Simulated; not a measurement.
All-electron atom: No+ in [Rn] 5f12 6d2 7s1 (not the ground configuration).

All-electron calculation, scalar-relativistic Kohn-Sham, SCAN, spin-polarised, spherical densities, finite nucleus; open shells are filled with parallel spins first (spin-orbit coupling, left out, can overturn this in heavy ions); meta-GGA in the generalised Kohn-Sham scheme; Fermi nuclear charge, rms radius 5.9 fm (estimated from 0.836 A^(1/3) + 0.57 fm). Program: a radial shooting solver on a logarithmic mesh with Libxc functionals.

Energy parts (eV):
total: -994470.73
kinetic: 1229066.94
electron-nucleus: -2571028.55
Hartree: 363059.46
exchange-correlation: -15568.58

Orbitals (lengths in bohr, moments of r in powers of bohr; r(max) is where P^2 peaks):
\begin{tabular}{lrrrr}
orbital & occ. & eigenvalue (eV) & r(max) & <r^4> \\ \hline
1s up & 1 & -150107.8 & 0.006631 & 1.106e-07 \\
1s down & 1 & -150107.8 & 0.006631 & 1.106e-07 \\
2s up & 1 & -29301.76 & 0.04081 & 0.00001430 \\
2s down & 1 & -29301.71 & 0.04081 & 0.00001430 \\
2p up & 3 & -23323.74 & 0.03612 & 0.00001474 \\
2p down & 3 & -23323.68 & 0.03612 & 0.00001474 \\
3s up & 1 & -7663.069 & 0.1165 & 0.0005028 \\
3s down & 1 & -7662.788 & 0.1165 & 0.0005028 \\
3p up & 3 & -6036.834 & 0.1220 & 0.0006587 \\
3p down & 3 & -6036.498 & 0.1220 & 0.0006587 \\
3d up & 5 & -4843.039 & 0.1005 & 0.0005192 \\
3d down & 5 & -4842.712 & 0.1005 & 0.0005192 \\
4s up & 1 & -2085.190 & 0.2584 & 0.009654 \\
4s down & 1 & -2084.925 & 0.2584 & 0.009654 \\
4p up & 3 & -1555.139 & 0.2812 & 0.01425 \\
4p down & 3 & -1554.917 & 0.2812 & 0.01425 \\
4d up & 5 & -1098.001 & 0.2837 & 0.01750 \\
4d down & 5 & -1097.723 & 0.2837 & 0.01749 \\
4f up & 7 & -643.1678 & 0.2423 & 0.01742 \\
4f down & 7 & -642.7333 & 0.2424 & 0.01739 \\
5s up & 1 & -497.4057 & 0.5239 & 0.1544 \\
5s down & 1 & -496.0111 & 0.5236 & 0.1540 \\
5p up & 3 & -327.0360 & 0.5889 & 0.2621 \\
5p down & 3 & -325.3116 & 0.5884 & 0.2619 \\
5d up & 5 & -168.2400 & 0.6530 & 0.4904 \\
5d down & 5 & -166.4404 & 0.6523 & 0.4917 \\
5f up & 7 & -23.3950 & 0.7746 & 2.863 \\
5f down & 5 & -21.7214 & 0.7766 & 2.754 \\
6s up & 1 & -79.1085 & 1.091 & 3.678 \\
6s down & 1 & -77.9244 & 1.089 & 3.592 \\
6p up & 3 & -39.8405 & 1.328 & 10.39 \\
6p down & 3 & -38.2092 & 1.323 & 9.581 \\
6d up & 2 & -9.7535 & 1.932 & 90.23 \\
7s up & 1 & -12.7382 & 2.707 & 162.5 \\
\end{tabular}

The highest occupied level is 6d up at -9.753 eV. The spin density at the nucleus is 477.9 e/bohr^3 (1s 1.5, 2s -3.2, 3s -12.9, 4s 18.0, 5s -62.0, 6s -10.4, 7s 547.1). Summed over all electrons, <r^2> = 70.08 bohr^2, which gives a Langevin (diamagnetic) susceptibility term of -55.5 x 10^-6 cm^3/mol. The density falls to 0.001 e/bohr^3 at r = 4.45 bohr.

Empty levels of this run are not shown, since the potential may be unsettled where no density lies.

The calculation behind this needed 0.24 s of wall time on one thread (processor not recorded).
